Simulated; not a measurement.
Neutral livermorium, configuration [Rn] 5f14 6d10 7s2 7p(up 2.25, down 1.75) (fractional occupations, a model configuration). Method: non-relativistic Kohn-Sham, PBEsol, spin-polarised, spherical densities, point nucleus; relativity is left out, which matters for an element this heavy; computed with a radial shooting solver on a logarithmic mesh with Libxc functionals.

Normalised radial functions P(r) = r R(r), r in bohr:

r          6p down    7p up
0.0007001   0.0009   0.0003
0.0009642   0.0018   0.0006
0.001328    0.0033   0.0010
0.001829    0.0060   0.0019
0.002518    0.0110   0.0035
0.003468    0.0197   0.0063
0.004776    0.0345   0.0110
0.006577    0.0588   0.0187
0.009057    0.0957   0.0304
0.01247     0.1464   0.0465
0.01718     0.2039   0.0647
0.02365     0.2445   0.0776
0.03257     0.2222   0.0705
0.04486     0.0867   0.0274
0.06178    -0.1513  -0.0482
0.0844     -0.3310  -0.1051
0.1162     -0.2089  -0.0656
0.1601      0.2326   0.0749
0.2204      0.4522   0.1422
0.3035     -0.0439  -0.0195
0.418      -0.6355  -0.2003
0.5757     -0.2505  -0.0531
0.7928      0.7583   0.2587
1.092       1.1486   0.2439
1.503       0.7368  -0.1584
2.07        0.2485  -0.5520
2.851       0.0432  -0.6444
3.927       0.0034  -0.4631
5.407       0.0001  -0.2165
7.447       0.0000  -0.0650
10.26       0.0000  -0.0111

6p down: eigenvalue -83.579 eV, 4 radial nodes at r = 0.0509, 0.137, 0.298, 0.625 bohr, <r> = 1.13 bohr, 90 % of the charge inside 1.60 bohr. 7p up: eigenvalue -5.616 eV, 5 radial nodes at r = 0.0509, 0.137, 0.296, 0.607, 1.35 bohr, <r> = 3.13 bohr, 90 % of the charge inside 4.61 bohr.

The run behind this took 0.26 s (wall time) on one thread (processor not recorded).
